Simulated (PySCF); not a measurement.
**Fr(76+): ionisation energy**

Fr(76+) [Ne] 3s1 (2S) → Fr(77+) [Ne] (1S), as a difference of total energies. Computed with PySCF 2.14 in an even-tempered Gaussian basis (16 s from 26 bohr⁻², ratio 2.5; 12 p from 34 bohr⁻², ratio 2.5; 4 d from 120 bohr⁻², ratio 2.7; 4 f from 180 bohr⁻², ratio 2.7), with scalar relativity by spin-free X2C-1e. Correlated levels: outer shells: 1s2 frozen; virtual orbitals above 40 to 60 times the deepest correlated orbital energy dropped. The calculations carry no spin-orbit coupling.

```csv
method,ionisation energy (eV)
UHF,10594.9
LDA,10598.9
PBE,10606.6
r2SCAN,10593.7
r2SCAN0,10594.2
TPSS,10602.2
MP2 (outer shells),10595.8
```

Task: Estimate what SCS-MP2 (outer shells) gives.

Result: 10595.6 eV, closest to MP2 (outer shells) among the rows shown.

Task: Estimate what PBE0 gives.

Result: 10603.8 eV, closest to TPSS among the rows shown.

Breit and QED terms and the two-electron picture change are absent.

For comparison: 10590 ± 110 eV (theoretical estimate listed by NIST; NIST Atomic Spectra Database, ionization energies).
